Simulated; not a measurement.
All-electron atom: the fermium ion Fm3+ in [Rn] 5f11 (the NIST ground configuration). All-electron calculation, scalar-relativistic Kohn-Sham, PBE, spin-unpolarised, spherical densities, finite nucleus; Fermi nuclear charge, rms radius 5.89 fm (estimated from 0.836 A^(1/3) + 0.57 fm). Program: a radial shooting solver on a logarithmic mesh with Libxc functionals.

Normalised radial functions P(r) = r R(r), r in bohr:

```
   r/bohr * 5s, o 5p, + 5f (the largest magnitude, 1.5, reaches the edge; | marks zero, & curves that meet)
   0.0025                             +o   *
 0.003334                             +o    *
 0.004483                             +o    *
 0.005979                             + o   *
 0.008039                             +  o*
  0.01072                             + * o
   0.0143                            *+     o
  0.01923                        *    +       o
  0.02564                     *       +       o
  0.03448                    *        +      o
  0.04598                        *    |+ o
  0.06182                         o   | +*
  0.08245                   o         |  +       *
   0.1109                   o         |     +    *
   0.1479                            &|       +
   0.1988             *               |         + o
   0.2651               *             |       +      o
   0.3565                             o+      *
   0.4754         o          +        |                          *
   0.6392  o         +                |                         *
   0.8526          +o                 |            *
    1.146             +        o      |   *
    1.529                  +         o*
    2.055                       +     &
    2.741                           + &
    3.686                            +&
    4.916                             &
```

5s: eigenvalue -466.90 eV, 4 radial nodes at r = 0.0131, 0.0554, 0.144, 0.325 bohr, <r> = 0.567 bohr, 90 % of the charge inside 0.798 bohr. 5p: eigenvalue -313.22 eV, 3 radial nodes at r = 0.0533, 0.152, 0.356 bohr, <r> = 0.643 bohr, 90 % of the charge inside 0.912 bohr. 5f: eigenvalue -34.861 eV, 1 radial node at r = 0.370 bohr, <r> = 1.06 bohr, 90 % of the charge inside 1.68 bohr.

Timing: the calculation behind this took 0.17 s on one thread (processor not recorded).
